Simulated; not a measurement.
Values are calculated unless marked as measured or tabulated.
All-electron atom: W V in [Xe] 4f14 5d2 (the NIST ground configuration). Code: a radial shooting solver on a logarithmic mesh with Libxc functionals. Model: non-relativistic Kohn-Sham, revPBE, spin-polarised, spherical densities, point nucleus; open shells are filled with parallel spins first (spin-orbit coupling, left out, can overturn this in heavy ions); relativity is left out, which matters for an element this heavy.

Unscreened Slater integrals over Kohn-Sham orbitals (eV). They are taken over the spin-up orbitals.

integral,value
"F0(5d,5d)",15.014
"F2(5d,5d)",7.9784
"F4(5d,5d)",5.3328
"F0(5d,5p)",16.719
"F2(5d,5p)",8.5526
"G1(5d,5p)",10.479
"G3(5d,5p)",6.5209
"F0(5d,4f)",19.149
"F2(5d,4f)",4.5822
"F4(5d,4f)",2.1669
"G1(5d,4f)",1.6749
"G3(5d,4f)",1.5121
"G5(5d,4f)",1.1917
"F0(5d,5s)",17.203
"G2(5d,5s)",7.5363
"F0(5p,5p)",19.341
"F2(5p,5p)",10.506
"F0(5p,4f)",23.791
"F2(5p,4f)",7.2461
"G2(5p,4f)",2.9134
"G4(5p,4f)",2.4117
"F0(5p,5s)",20.166
"G1(5p,5s)",13.968
"F0(4f,4f)",42.628
"F2(4f,4f)",20.733
"F4(4f,4f)",13.107
"F6(4f,4f)",9.4581
"F0(4f,5s)",25.595
"G3(4f,5s)",3.2334
"F0(5s,5s)",21.134

Derived for the open shells (J is the average intra-shell exchange parameter used in DFT+U). 5d: Racah B = F2/49 - 5 F4/441 = 0.1024 eV, C = 35 F4/441 = 0.4232 eV, C/B = 4.13, F4/F2 = 0.668, J = (F2 + F4)/14 = 0.9508 eV.

Timing: the run behind this needed 0.25 s of wall time on one thread (processor not recorded).
